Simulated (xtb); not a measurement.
Intended: CH₃O₂, charge +1, singlet, at a GFN2-xTB geometry, GFN2-xTB with ALPB(water) (xtb).

The xtb input:
```
$ xtb mol.xyz --gfn 2 --chrg 1 --uhf 0 --alpb water --json

# file mol.xyz
6

O     0.85180853    0.78882730    0.42093138
C     0.51609906   -0.17301969   -0.10322713
O    -0.99899517   -0.45113405   -0.17128614
H     0.99829671   -1.03383660   -0.56557384
Hh    -1.55883095    0.30102772    0.13733869
H    -1.35856691   -0.93061903   -0.94956388
```

Output, abridged:

```
########################################################################
[ERROR] Program stopped due to fatal error
-2- reading geometry input 'mol.xyz' failed
-1- Error: Cannot map symbol to atomic number
 --> mol.xyz:7:1-2
  |
7 | Hh    -1.55883095    0.30102772    0.13733869
  | ^^ unknown element
  |
########################################################################
```

Q: Diagnose this run.

A: The element symbol of atom 5 was typed as Hh. The program stops before any SCF cycle: `-1- Error: Cannot map symbol to atomic number`. Mend: type H.
```diff
-Hh    -1.55883095    0.30102772    0.13733869
+H     -1.55883095     0.30102772     0.13733869
```
The mended run converges to -11.40078 Eh.
